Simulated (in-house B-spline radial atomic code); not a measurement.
The outermost shell (largest non-relativistic mean radius) with and without relativity; Dirac values are averaged over j. Computed with a B-spline radial code for spherical atoms: non-relativistic Hartree-Fock and Dirac-Hartree-Fock, averages of the configuration (point nuclei without relativity, finite nuclei with it).

```csv
ion,configuration,outermost shell,radius non-relativistic (bohr),radius Dirac (bohr),radius change (%),level non-relativistic (eV),level Dirac (eV),spin-orbit splitting (eV)
Cl3+,[Ne] 3s2 3p2,3p,1.5277,1.5267,-0.068286,-51.873,-51.877,0.17873
Mn3+,[Ar] 3d4,3d,1.029,1.033,0.3872,-51.266,-50.968,0.13303
In3+,[Kr] 4d10,?,?,?,?,?,?,?
Gd3+,[Xe] 4f7,5p,1.579,1.5397,-2.4938,-56.864,-58.28,4.7707
Rn3+,[Xe] 4f14 5d10 6s2 6p3,?,?,?,?,?,?,?
Fr3+,[Xe] 4f14 5d10 6s2 6p4,6p,2.1525,2.076,-3.556,-40.731,-41.898,5.8209
Cm3+,[Rn] 5f7,6p,1.7545,1.6438,-6.3099,-52.406,-56.867,13.369
```

Task: Fill in the row of In3+.

Result: outermost shell: 4d; radius non-relativistic (bohr): 1.136; radius Dirac (bohr): 1.1437; radius change (%): 0.67566; level non-relativistic (eV): -57.357; level Dirac (eV): -56.572; spin-orbit splitting (eV): 0.9668.

Task: Fill in the row of Rn3+.

Result: outermost shell: 6p; radius non-relativistic (bohr): 2.2465; radius Dirac (bohr): 2.1667; radius change (%): -3.5522; level non-relativistic (eV): -38.352; level Dirac (eV): -39.422; spin-orbit splitting (eV): 4.9909.

Task: Which member changes most?

Result: Curium (Cm3+): its 6p shell contracts by 6.3 %.

Run times: 14 timed runs behind this took 0.03 to 2.3 s of wall time each (median 0.47 s), on one thread (processor not recorded).
